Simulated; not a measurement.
A set of 12 reactions (isomerisation), with CCSD(T)/CBS values in kJ/mol:

```
                                         reaction      ΔE
 `F[C]1(S)[O][GeH2]1` → `[F][Ge]1([SH])[CH2][O]1`  -191.1
                 `C=C[O][SnH3]` → `C[O][Sn][CH3]`  -121.3
`[F][AlH][CH2][SiH2]S` → `F[CH]([SiH3])[AlH][SH]`   303.9
   `CC(C)[O][GaH][OH]` → `C[CH](C)[Ga]([OH])[OH]`   -57.0
                    `O/C=C/[SiH3]` → `C[SiH2]C=O`   -17.8
           `FC[SiH2][SiH2]F` → `C[SiH2][SiH](F)F`  -268.2
                     `C1O[SiH2]S1` → `O[SiH2]C=S`    34.8
                       `OC[SiH2]O` → `C[SiH](O)O`  -236.9
                 `O[AsH][SiH3]` → `[SiH3]O[AsH2]`   -69.2
                      `CO[SiH2]BO` → `BOCO[SiH3]`    34.6
                    `C=C1C[SiH2]1` → `CC#C[SiH3]`   -70.0
                    `OCN[SiH2]S` → `NC(O)S[SiH3]`    99.1
```

Calculated with an electronic-structure code (gas phase, PBE0-D4/def2-TZVP geometries, no zero-point term in ΔE). CBS: MP2 limit from def2 TZ/QZ plus the TZ coupled-cluster correction, frozen cores. DFT in def2-TZVPP. B3LYP here is the variant with VWN-RPA as its local correlation; programs differ in this. Elements past krypton have def2 core potentials. For As, Ga, Ge, Sn outer-core shells are correlated without core-valence functions, which leaves a few kJ/mol of doubt a bond. Scalar relativity is left out up to krypton. Each species was taken in one conformer, which may not be the lowest. Close contacts that the SMILES don't draw, and that count in the energies: S···Al 2.56 Å in `[F][AlH][CH2][SiH2]S`.

(1) Give the mean, mean absolute and largest difference (level minus CCSD(T)/CBS, kJ/mol) for: PBE-D4, r2SCAN-D4, B3LYP-D4, B2PLYP, PBE, PBE0, B3LYP, HF/def2-TZVPP, SCS-MP2/def2-TZVPP, CCSD(T)/def2-TZVPP, HF/def2-QZVPP, SCS-MP2/def2-QZVPP, MP2/CBS(def2), CCSD/CBS(def2). (Best estimate.)

The largest T1 diagnostic in the set is 0.017, for `C[O][Sn][CH3]` (customary mark 0.02).

CCSD(T)/CBS is a level of theory with its own doubt, and the functionals carry their triple-zeta basis error, so these figures describe this set and don't rank the functionals.

Answers

(1) The program gave:
```csv
level,mean,mean absolute,largest
PBE-D4,8.1,14.1,25.9
r2SCAN-D4,5.0,6.3,15.0
B3LYP-D4,0.6,6.5,-17.1
B2PLYP,-1.8,4.3,-10.5
PBE,7.5,14.1,24.3
PBE0,7.4,10.0,20.2
B3LYP,-0.4,7.1,-23.9
HF/def2-TZVPP,-5.2,16.1,-35.2
SCS-MP2/def2-TZVPP,-3.6,5.1,-14.6
CCSD(T)/def2-TZVPP,0.5,3.3,9.6
HF/def2-QZVPP,-5.5,16.2,-34.9
SCS-MP2/def2-QZVPP,-3.9,5.7,-13.9
MP2/CBS(def2),-3.0,7.6,18.2
CCSD/CBS(def2),-1.0,2.1,-4.4
```

Wall-clock times of runs on species here (8 to 15 atoms): PBE-D4/def2-TZVPP single point (24 runs), 0.8 to 13 s each on 2 to 4 threads, plus one NVIDIA H100 GPU for 2 of the runs; r2SCAN-D4/def2-TZVPP single point (24 runs), 1.3 to 13 s each on 2 to 4 threads, plus one NVIDIA H100 GPU for 2 of the runs; CCSD(T)/def2-QZVPP single point, 28 s on one NVIDIA H100 GPU, with 2 threads; PBE0-D4/def2-TZVP vibrational analysis (14 runs), 45 s to 3.8 min each on 2 to 4 threads, plus one NVIDIA H100 GPU for one of the runs. They ran on various AMD EPYC, Arm Neoverse and Intel Xeon processors (where recorded). Some hosts and some GPUs were shared with other jobs. The program was a development build.
